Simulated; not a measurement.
Consider the formal exchange of groups at the Se–B bond: `CB(F)[SeH]` + `[Cl][GaH][Cl]` → `[Cl][Ga]([Cl])[SeH]` + `CBF`.

Isolated molecules relaxed with PBE0-D4/def2-TZVP; ΔE leaves out vibrations. CBS: MP2 limit from def2 TZ/QZ plus the TZ coupled-cluster correction, frozen cores. This one scheme is used for every species. DFT in def2-TZVPP. For Ga, Se outer-core shells are correlated without core-valence functions, which leaves a few kJ/mol of doubt a bond. Scalar relativity is left out up to krypton. Each species was taken in one conformer, which may not be the lowest.

```csv
level,ΔE (kJ/mol),difference from CCSD(T)/CBS
LDA (SPW92),-17.3,15.5
B97M-V,-18.9,13.9
PBE0-D4,-30.1,2.7
r2SCANh-D4,-29.0,3.8
PBE-QIDH,-32.5,0.3
r2SCAN,-27.5,5.3
PBE0,-29.3,3.5
MP2/def2-TZVPP,-34.4,-1.6
CCSD/def2-TZVPP,-33.3,-0.5
CCSD/CBS(def2),-34.0,-1.2
CCSD(T)/CBS,-32.8,0
```

Largest T1 diagnostic among the species: 0.012.

Leaving LDA and LC-ωPBE aside and taking each functional with its dispersion term where it has one, the values, not all of them listed here, spread over 20.9 kJ/mol, from BHLYP-D4 to B97M-V. LDA lies +8.5 kJ/mol from PBE without D4. In def2-TZVPP, CCSD(T) changes the Hartree–Fock value by +10.7 kJ/mol (the triples alone add +1.2 kJ/mol) and MP2 changes it by +8.3 kJ/mol. From BLYP to BHLYP (50 % exact exchange), in def2-TZVPP and without D4, ΔE moves by −5.1 kJ/mol.

CCSD(T)/CBS has its own doubt, a few kJ/mol and more with outer-core shells, so smaller differences from it don't rank the levels.

Wall times of runs on species here (4 to 8 atoms): LC-wPBE/def2-TZVPP single point, 1.9 s on 2 threads; BHLYP-D4/def2-TZVPP single point (4 runs), 1.3 to 4 s each on 2 to 4 threads; PBE0-D4/def2-TZVP relaxation (4 runs), 16 to 26 s each on 2 to 4 threads; PBE0-D4/def2-TZVP vibrational analysis (4 runs), 48 to 81 s each on 2 to 4 threads. They ran on AMD EPYC 7R13 or Arm Neoverse V2 (where recorded). Some hosts were shared, so the times are rough. The program was a development build.
